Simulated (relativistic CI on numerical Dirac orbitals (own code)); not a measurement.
Method of calculation: Dirac-Coulomb-Breit CI, orbitals from a KLI potential per configuration, QED by a radiative potential, unscaled Slater integrals (own radial code, finite nucleus).

The strongest absorption lines from the ground level of an ion, among the configurations computed and to levels below about 3410 eV (vacuum wavelength in Å, gf): 4.8612 (0.13), 6.8872 (0.93), 11.641 (2), 26.737 (1.6), 43.321 (0.045).

Which ion is it?
A. Cm⁶⁰⁺
B. Hs⁷²⁺
C. Fl⁷⁸⁺
D. Hs⁷⁰⁺

B. Hs⁷²⁺ has 36 electrons and the ground level 4s2 4p6 1S_0; the strongest line goes to 4s2 4p5 4d 3D°_1. The pattern of lines fixes the number of electrons, and along that sequence the line energies rise steadily with the charge (about as its square where n changes within one kind of shell, about linearly where n is kept but much faster in heavy ions where fine structure, which grows about as Z⁴, sets the gap, and irregularly where shells cross), which fixes Z. Configurations outside the model, such as inner-shell arrays, can give stronger lines. At this charge energies of transitions that change n are usually good to better than 1 %, and those within a shell (Δn = 0) to a few per cent.

LS names give the leading component of a level, which can be under half, so a name can repeat, a term be missing and a line seem to break the LS rules.

The run behind this took 2 s of wall time on one thread of Arm Neoverse N1. The host was shared with other jobs, which can slow a run.
